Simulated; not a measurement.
```yaml
crystal:
  periodic: [false, false, false]
  atoms:
    - {symbol: K, position_ang: [1.960946, 1.526846, -1.577757]}
    - {symbol: K, position_ang: [-2.415951, -1.969098, 1.998578]}
    - {symbol: K, position_ang: [-0.467920, -1.133106, -1.898438]}
    - {symbol: K, position_ang: [-1.186447, 3.215089, -1.404323]}
    - {symbol: K, position_ang: [0.880672, 0.989810, 1.829626]}
    - {symbol: K, position_ang: [0.993803, -2.547750, 1.090584]}
    - {symbol: F, position_ang: [-1.240073, -2.511440, -0.025556]}
    - {symbol: F, position_ang: [-0.289457, -1.022518, 2.594382]}
    - {symbol: F, position_ang: [-0.347047, 1.242211, -2.488516]}
    - {symbol: F, position_ang: [0.598119, 2.733091, 0.131483]}
    - {symbol: F, position_ang: [1.513353, -0.523125, -0.250073]}
basis:
  gaussian: {orbitals: def2-TZVP, initial_orbitals: start.molden}
total_charge: 1
hamiltonian: {xc: {name: CAM-B3LYP}, dispersion: d4}
scf: {omitted_lower_state_checks: [starts]}
output: {orbitals: {seedname: orbitals}}
```

The file start.molden holds the orbitals of an earlier run on this structure, at another level or in another basis.

```sh
$ dft run in.yaml --threads 4 --pin off --events-out ev --progress --plain --max-ram 4787MiB
```

(1) Does this run fit into the memory that it is given?

Results:

(1) No. It has 353 basis functions, and the program plans for 6 GiB where 5 GiB are given.

The CAM-B3LYP-D4/def2-TZVP single point behind this (11 atoms in its input) lasted 7 s of wall time on 4 threads of Arm Neoverse V2. The host was shared, so the time is rough. The program was a development build.
